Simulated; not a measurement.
Results of a calculation; reference values are marked as such.
Bk II, configuration [Rn] 5f9 7s1. Level of theory: Dirac Kohn-Sham, exchange-only PBE, spin-unpolarised, spherical densities, point nucleus; open shells are shared between the two j in proportion to 2j + 1 (a radial shooting solver on a logarithmic mesh with Libxc functionals).

X-ray form factor f0, the Fourier transform of the density (f0(0) = 96):

sin(theta)/lambda (1/angstrom),f0 (electrons)
0.05,94.732
0.1,91.453
0.15,87.110
0.2,82.369
0.25,77.605
0.3,73.050
0.4,65.001
0.5,58.407
0.6,52.956
0.8,44.374
1,37.898
1.25,31.654
1.5,26.638
2,19.332

The run behind this took 0.31 s of wall time on one thread (processor not recorded).
